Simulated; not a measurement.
All-electron atom: the dubnium ion Db2+ in [Hg] 5f14 6p4 6d2 7s1 7d2 (not the ground configuration).

All-electron calculation, scalar-relativistic Kohn-Sham, LDA (Slater exchange, Perdew-Zunger correlation), spin-polarised, spherical densities, point nucleus; open shells are filled with parallel spins first (spin-orbit coupling, left out, can overturn this in heavy ions). Program: a radial shooting solver on a logarithmic mesh with Libxc functionals.

Energy parts (hartree):
total: -39495.9647
kinetic: 50176.7148
electron-nucleus: -103310.8023
Hartree: 14222.4919
exchange-correlation: -584.3692

Orbitals (lengths in bohr, moments of r in powers of bohr; <r^-3> diverges for s and p1/2):
| orbital | occ. | eigenvalue (hartree) | <r^4> | <r> | <1/r> | <r^-3> |
|---|---|---|---|---|---|---|
| 1s up | 1 | -5964.211 | 9.199e-08 | 0.01100 | 161.8 | - |
| 1s down | 1 | -5964.205 | 9.199e-08 | 0.01100 | 161.8 | - |
| 2s up | 1 | -1178.184 | 0.00001172 | 0.04620 | 38.12 | - |
| 2s down | 1 | -1178.178 | 0.00001172 | 0.04620 | 38.12 | - |
| 2p up | 3 | -919.8207 | 0.00001276 | 0.04522 | 28.71 | 85480 |
| 2p down | 3 | -919.8141 | 0.00001276 | 0.04522 | 28.71 | 85480 |
| 3s up | 1 | -310.5069 | 0.0004144 | 0.1200 | 13.76 | - |
| 3s down | 1 | -310.5027 | 0.0004144 | 0.1200 | 13.76 | - |
| 3p up | 3 | -240.9547 | 0.0005663 | 0.1279 | 11.19 | 21880 |
| 3p down | 3 | -240.9504 | 0.0005663 | 0.1279 | 11.19 | 21880 |
| 3d up | 5 | -193.5887 | 0.0004481 | 0.1173 | 10.19 | 2101 |
| 3d down | 5 | -193.5839 | 0.0004481 | 0.1173 | 10.19 | 2101 |
| 4s up | 1 | -86.05912 | 0.007892 | 0.2568 | 6.023 | - |
| 4s down | 1 | -86.05238 | 0.007892 | 0.2568 | 6.023 | - |
| 4p up | 3 | -63.52833 | 0.01208 | 0.2837 | 5.035 | 6159 |
| 4p down | 3 | -63.52129 | 0.01208 | 0.2837 | 5.036 | 6159 |
| 4d up | 5 | -45.48924 | 0.01472 | 0.2929 | 4.529 | 552.2 |
| 4d down | 5 | -45.48165 | 0.01472 | 0.2929 | 4.529 | 552.3 |
| 4f up | 7 | -27.83292 | 0.01416 | 0.2807 | 4.185 | 128.8 |
| 4f down | 7 | -27.82578 | 0.01415 | 0.2806 | 4.186 | 128.8 |
| 5s up | 1 | -21.64813 | 0.1214 | 0.5139 | 2.821 | - |
| 5s down | 1 | -21.63466 | 0.1214 | 0.5139 | 2.821 | - |
| 5p up | 3 | -14.29489 | 0.2154 | 0.5894 | 2.349 | 1670 |
| 5p down | 3 | -14.28116 | 0.2149 | 0.5892 | 2.349 | 1670 |
| 5d up | 5 | -7.95042 | 0.3975 | 0.6748 | 1.984 | 127.8 |
| 5d down | 5 | -7.93200 | 0.3938 | 0.6738 | 1.986 | 128.1 |
| 5f up | 7 | -2.15427 | 1.568 | 0.8862 | 1.477 | 18.31 |
| 5f down | 7 | -2.11259 | 1.478 | 0.8765 | 1.491 | 18.67 |
| 6s up | 1 | -4.39931 | 2.542 | 1.097 | 1.223 | - |
| 6s down | 1 | -4.32657 | 2.483 | 1.091 | 1.232 | - |
| 6p up | 3 | -2.59693 | 6.260 | 1.364 | 0.9513 | 289.5 |
| 6p down | 1 | -2.49553 | 6.121 | 1.356 | 0.9595 | 296.4 |
| 6d up | 2 | -1.15073 | 25.24 | 1.892 | 0.6689 | 13.78 |
| 6d down | 0 | -1.03250 | 25.87 | 1.895 | 0.6695 | 13.87 |
| 7s up | 1 | -1.10344 | 64.81 | 2.471 | 0.5176 | - |
| 7s down | 0 | -0.99351 | 67.78 | 2.493 | 0.5118 | - |
| 7d up | 2 | -0.38003 | 784.5 | 4.609 | 0.2744 | 2.482 |
| 7d down | 0 | -0.31202 | 1106 | 4.985 | 0.2524 | 2.018 |

The highest occupied level is 7d up at -10.341 eV. The configuration is held as typed, so some empty levels lie below it. Spin moment in Bohr magnetons: 7. Summed over all electrons, <r^2> = 97.38 bohr^2, which gives a Langevin (diamagnetic) susceptibility term of -77.1 x 10^-6 cm^3/mol.

Cost: the calculation behind this took 0.38 s of wall time on one thread of AMD EPYC 7R43. The host was shared with other jobs, which can slow a run.
